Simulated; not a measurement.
# Nudged elastic band run: BF₂H₃OSi

The input (input.yaml):

```yaml
crystal:
  periodic: [false, false, false]
  atoms:
    - { symbol: B, position_ang: [-1.128388, 0.996741, 0.176278] }
    - { symbol: Si, position_ang: [0.356685, -0.261713, -0.333184] }
    - { symbol: O, position_ang: [0.812323, -1.165542, 1.008108] }
    - { symbol: F, position_ang: [-0.177722, -1.248513, -1.558971] }
    - { symbol: F, position_ang: [1.711156, 0.463366, -0.961544] }
    - { symbol: H, position_ang: [-1.105534, 2.165687, -0.129375] }
    - { symbol: H, position_ang: [-2.076744, 0.566943, 0.789769] }
    - { symbol: H, position_ang: [1.700425, -1.574069, 0.953019] }
basis:
  gaussian: { orbitals: cc-pVDZ }
hamiltonian:
  xc: blyp
neb:
  order_check: false
  images: 9
  f_tol: 0.05
  max_iterations: 38
  final_atoms:
    - { symbol: B, position_ang: [-1.12961255, 0.99558205, 0.17588213] }
    - { symbol: Si, position_ang: [0.42124229, -0.19332396, -0.3009816] }
    - { symbol: O, position_ang: [0.75672726, -1.22630188, 0.98134252] }
    - { symbol: F, position_ang: [0.21201437, -1.10871113, -1.66991668] }
    - { symbol: F, position_ang: [1.73520003, 0.76236617, -0.65062178] }
    - { symbol: H, position_ang: [-2.04600297, 1.18307317, -0.58922382] }
    - { symbol: H, position_ang: [-1.13376243, 1.55355898, 1.24773664] }
    - { symbol: H, position_ang: [1.27639499, -2.02334339, 0.74988258] }
  initial_path:
    images:
      - { positions_ang: [[-1.128388, 0.996741, 0.176278], [0.356685, -0.261713, -0.333184], [0.812323, -1.165542, 1.008108], [-0.177722, -1.248513, -1.558971], [1.711156, 0.463366, -0.961544], [-1.105534, 2.165687, -0.129375], [-2.076744, 0.566943, 0.789769], [1.700425, -1.574069, 0.953019]] }
      - { positions_ang: [[-1.11246193, 0.98595265, 0.17536206], [0.3569167, -0.25146643, -0.3251816], [0.78324977, -1.17681078, 1.01266335], [-0.14322465, -1.22700174, -1.56973651], [1.7165265, 0.50874652, -0.90733051], [-1.18736712, 2.0857366, -0.22921847], [-1.9782074, 0.63437598, 0.87646609], [1.65676912, -1.6166328, 0.9110756]] }
      - { positions_ang: [[-1.09653585, 0.9751643, 0.17444612], [0.3571484, -0.24121987, -0.31717919], [0.75417654, -1.18807957, 1.01721869], [-0.1087273, -1.20549047, -1.58050203], [1.721897, 0.55412705, -0.85311703], [-1.26920025, 2.0057862, -0.32906194], [-1.87967079, 0.70180895, 0.96316319], [1.61311324, -1.65919659, 0.86913219]] }
      - { positions_ang: [[-1.08060978, 0.96437595, 0.17353018], [0.3573801, -0.2309733, -0.30917679], [0.72510331, -1.19934835, 1.02177404], [-0.07422994, -1.18397921, -1.59126754], [1.72726751, 0.59950757, -0.79890354], [-1.35103337, 1.92583581, -0.42890541], [-1.78113419, 0.76924193, 1.04986028], [1.56945737, -1.70176039, 0.82718879]] }
      - { positions_ang: [[-1.0646837, 0.9535876, 0.17261425], [0.35761179, -0.22072674, -0.30117439], [0.69603008, -1.21061714, 1.02632938], [-0.03973259, -1.16246794, -1.60203305], [1.73263801, 0.64488809, -0.74469006], [-1.4328665, 1.84588541, -0.52874889], [-1.68259758, 0.83667491, 1.13655737], [1.52580149, -1.74432419, 0.78524538]] }
      - { positions_ang: [[-1.04875763, 0.94279925, 0.17169831], [0.35784349, -0.21048017, -0.29317198], [0.66695685, -1.22188592, 1.03088473], [-0.00523524, -1.14095668, -1.61279857], [1.73800851, 0.69026862, -0.69047657], [-1.51469962, 1.76593501, -0.62859236], [-1.58406098, 0.90410788, 1.22325447], [1.48214561, -1.78688799, 0.74330198]] }
      - { positions_ang: [[-1.06492861, 0.95335581, 0.17253507], [0.37052325, -0.20704893, -0.29473391], [0.68491093, -1.22276911, 1.02097629], [0.03821468, -1.13450757, -1.62422219], [1.73744681, 0.70468813, -0.68250561], [-1.62096029, 1.64936264, -0.62071865], [-1.49400127, 1.0339981, 1.2281509], [1.44099549, -1.83417907, 0.7446181]] }
      - { positions_ang: [[-1.08109959, 0.96391237, 0.17337184], [0.38320301, -0.20361769, -0.29629583], [0.70286501, -1.2236523, 1.01106785], [0.0816646, -1.12805846, -1.63564581], [1.73688512, 0.71910764, -0.67453466], [-1.72722096, 1.53279027, -0.61284494], [-1.40394156, 1.16388832, 1.23304734], [1.39984536, -1.88147015, 0.74593422]] }
      - { positions_ang: [[-1.09727058, 0.97446893, 0.1742086], [0.39588277, -0.20018645, -0.29785775], [0.7208191, -1.2245355, 1.0011594], [0.12511452, -1.12160935, -1.64706944], [1.73632342, 0.73352715, -0.6665637], [-1.83348163, 1.4162179, -0.60497123], [-1.31388185, 1.29377854, 1.23794377], [1.35869524, -1.92876123, 0.74725034]] }
      - { positions_ang: [[-1.11344156, 0.98502549, 0.17504537], [0.40856253, -0.1967552, -0.29941967], [0.73877318, -1.22541869, 0.99125096], [0.16856445, -1.11516024, -1.65849306], [1.73576173, 0.74794666, -0.65859274], [-1.9397423, 1.29964553, -0.59709753], [-1.22382214, 1.42366876, 1.24284021], [1.31754511, -1.97605231, 0.74856646]] }
      - { positions_ang: [[-1.12961255, 0.99558205, 0.17588213], [0.42124229, -0.19332396, -0.3009816], [0.75672726, -1.22630188, 0.98134252], [0.21201437, -1.10871113, -1.66991668], [1.73520003, 0.76236617, -0.65062178], [-2.04600297, 1.18307317, -0.58922382], [-1.13376243, 1.55355898, 1.24773664], [1.27639499, -2.02334339, 0.74988258]] }
```

Launched with:

```bash
$ dft run input.yaml --threads 1 --pin off --max-ram 2048MiB --backend cpu --events-out ev --progress --plain --runs-dir out
```

Output, in part (warnings, iteration lines, the closing report on the highest movable image, with atoms numbered from 0):

```
NEB end point (image 0): max|allowed force component| = 1.344e-2 eV/Å (the criterion of neb.relax_end_points is 1.000e-2)
NEB end point (image 10): max|allowed force component| = 4.937e-3 eV/Å (the criterion of neb.relax_end_points is 1.000e-2)
NEB iter   1: max|band force component| = 2.342e0 eV/Å  barrier→ = 0.3170 eV  barrier← = 0.3170 eV  Δτ_max = 0.0791 Å  (298 SCF iters)
NEB iter   2: max|band force component| = 9.869e-1 eV/Å  barrier→ = 0.0750 eV  barrier← = 0.0750 eV  Δτ_max = 0.0617 Å  (265 SCF iters)
NEB iter   3: max|band force component| = 3.670e-1 eV/Å  barrier→ = 0.0244 eV  barrier← = 0.0244 eV  CI = image 5  Δτ_max = 0.0414 Å  (262 SCF iters)
NEB iter   4: max|band force component| = 1.775e-1 eV/Å  barrier→ = 0.0122 eV  barrier← = 0.0122 eV  CI = image 5  Δτ_max = 0.0091 Å  (259 SCF iters)
NEB iter   5: max|band force component| = 8.346e-2 eV/Å  barrier→ = 0.0104 eV  barrier← = 0.0104 eV  CI = image 5  Δτ_max = 0.0142 Å  (243 SCF iters)
NEB iter   6: max|band force component| = 3.268e-2 eV/Å  barrier→ = 0.0100 eV  barrier← = 0.0099 eV  CI = image 5  Δτ_max = 0.0000 Å  (516 SCF iters)
Total energy: -16085.49905513 eV, -591.1311871331 hartree
Atom 0 at    -1.139921     1.002981     0.182865 Å, force     0.016382    -0.016270    -0.009669 eV/Å
Atom 1 at     0.387564    -0.225722    -0.284045 Å, force    -0.032686     0.009062     0.001775 eV/Å
Atom 2 at     0.779707    -1.255381     0.982405 Å, force     0.001791    -0.001355    -0.004225 eV/Å
Atom 3 at     0.021280    -1.121247    -1.635920 Å, force     0.001485     0.001296     0.005289 eV/Å
Atom 4 at     1.729486     0.650910    -0.722035 Å, force     0.013373     0.008549    -0.004452 eV/Å
Atom 5 at    -1.519332     1.797800    -0.644935 Å, force    -0.003288     0.003190     0.004813 eV/Å
Atom 6 at    -1.685284     0.966407     1.260277 Å, force     0.001726     0.000656    -0.001215 eV/Å
Atom 7 at     1.518701    -1.872848     0.805488 Å, force     0.001218    -0.005128     0.007684 eV/Å
Dipole moment:    -0.059964    -0.049105     0.211244 e Å
```

The run converged. A vibrational analysis at the climbing image gives one clearly imaginary mode, 78i cm⁻¹: a first-order saddle point.

Final band (atoms are numbered from 1 in the order of the input):

```tsv
image	path coordinate (Å)	energy (kJ/mol)	dihedral H7–B1–Si2–F4 (°)
0	0.00	0.0	73
1	0.24	0.1	82
2	0.49	0.3	92
3	0.73	0.6	102
4	0.97	0.9	112
5	1.22	1.0	122
6	1.46	0.9	132
7	1.70	0.6	142
8	1.94	0.3	152
9	2.18	0.1	161
10	2.42	0.0	170
```

Time of the run: 4.3 min on 1 CPU thread of a shared host.
